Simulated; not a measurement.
Relaxations of different proposals for one formula. TiCl4. Multiplicity 1 throughout.

Calculation: PBE0/def2-TZVP, restricted.

```json
[
 {"": "A", "start": "seesaw", "first stationary point": "minimum", "final structure": "same bonds, tetrahedral", "point group": "Td", "ΔE (kcal/mol)": "0.0"},
 {"": "B", "start": "tetrahedral", "first stationary point": "minimum", "final structure": "same bonds, tetrahedral", "point group": "Td", "ΔE (kcal/mol)": "0.0"},
 {"": "C", "start": "trigonal monopyramidal", "first stationary point": "minimum", "final structure": "same bonds, tetrahedral", "point group": "Td", "ΔE (kcal/mol)": "0.0"},
 {"": "D", "start": "square pyramidal with the centre at the apex", "first stationary point": "minimum", "final structure": "same bonds, tetrahedral", "point group": "Td", "ΔE (kcal/mol)": "0.0"},
 {"": "E", "start": "square planar", "first stationary point": "first-order saddle (D4h; square planar; against the end: Cl–Ti 2.23 against 2.16 Å; sorted bond angles differing by up to 71°)", "final structure": "same bonds, tetrahedral", "point group": "Td", "ΔE (kcal/mol)": "0.0"}
]
```

A symmetric start tends to keep its symmetry and may stop on a saddle point; such points were followed down their imaginary modes. ΔE is the electronic energy of the final structure above the lowest one found. Bonds are judged by distance (1.2 times the sum of covalent radii, 1.32 for bridging hydrogen, 1.5 where pieces are held stiffly; atoms across a flat four-ring of two O, N, S or halogen bridges, and doubly bridged s-block atoms, are not joined). An optimiser finds the nearest stationary point, so a lower structure may exist.
